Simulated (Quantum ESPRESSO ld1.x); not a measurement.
The numbers below are computed, except where a source is named.
All-electron atom: Th6+ in [Hg] 6p4. Level of theory: scalar-relativistic Kohn-Sham, LDA (Slater exchange, Perdew-Zunger correlation), spin-polarised, spherical densities, point nucleus; open shells are filled with parallel spins first (ld1.x of Quantum ESPRESSO 7.5).

Radial electron density D(r) = 4 pi r^2 rho(r):

```
   r/bohr * D(r) (the largest magnitude, 176, reaches the edge; | marks zero)
 0.001793 |            *
 0.002071 |              *
 0.002392 |                 *
 0.002762 |                    *
  0.00319 |                       *
 0.003713 |                          *
 0.004289 |                             *
 0.004953 |                                 *
  0.00572 |                                   *
 0.006659 |                                      *
  0.00769 |                                       *
 0.008881 |                                       *
  0.01026 |                                       *
  0.01185 |                                      *
  0.01379 |                                    *
  0.01593 |                                   *
  0.01839 |                                   *
  0.02124 |                                    *
  0.02453 |                                       *
  0.02856 |                                            *
  0.03298 |                                                 *
  0.03809 |                                                     *
  0.04399 |                                                      *
   0.0508 |                                                    *
  0.05914 |                                                *
   0.0683 |                                            *
  0.07888 |                                          *
   0.0911 |                                             *
   0.1052 |                                                 *
   0.1225 |                                                    *
   0.1414 |                                                *
   0.1634 |                                         *
   0.1887 |                                 *
   0.2179 |                               *
   0.2536 |                                 *
   0.2929 |                                    *
   0.3383 |                                   *
   0.3907 |                            *
   0.4512 |                    *
   0.5253 |              *
   0.6066 |           *
   0.7006 |          *
   0.8091 |         *
   0.9419 |      *
    1.088 |    *
    1.256 |   *
    1.451 |  *
    1.676 | *
    1.951 |*
    2.253 |*
    2.602 *
    3.005 *
     3.47 *
     4.04 *
    4.665 *
```

D(r) has 4 maxima, at r = 0.00895, 0.0436, 0.122, 0.302 bohr, and minima at 0.0180, 0.0770, 0.216 bohr, inside which lie 1.85, 10.84, 30.10 electrons.

Run time: the run behind this took 1.6 s of wall time on one thread (processor not recorded).
